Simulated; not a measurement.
Q: Coulomb parameter of the 6d shell of neutral copernicium in the model configuration [Rn] 5f14 6d9 7s2 7p1, as a second difference U = [E(n + 0.25) + E(n - 0.25) - 2 E(n)] / (0.25)^2 with all orbitals relaxed. "Bare": the charge of the atom changes with n. "Screened": the 7p shell takes up the change at fixed total charge, which measures U(6d,6d) + U(7p,7p) - 2 U(6d,7p). Method: scalar-relativistic Kohn-Sham, PBEsol, spin-unpolarised, spherical densities, finite nucleus; Fermi nuclear charge, rms radius 6.07 fm (estimated from 0.836 A^(1/3) + 0.57 fm); computed with a radial shooting solver on a logarithmic mesh with Libxc functionals. Estimate both.

A: U(bare) = 9.173 eV, U(screened by 7p) = 2.216 eV, against the Slater integral F0(6d,6d) = 14.570 eV with frozen orbitals. The step up makes a negative ion, whose loosely bound charge lowers the bare value.

Timing: 5 timed runs behind this took 0.18 to 0.2 s of wall time each (median 0.19 s), on one thread (processor not recorded).
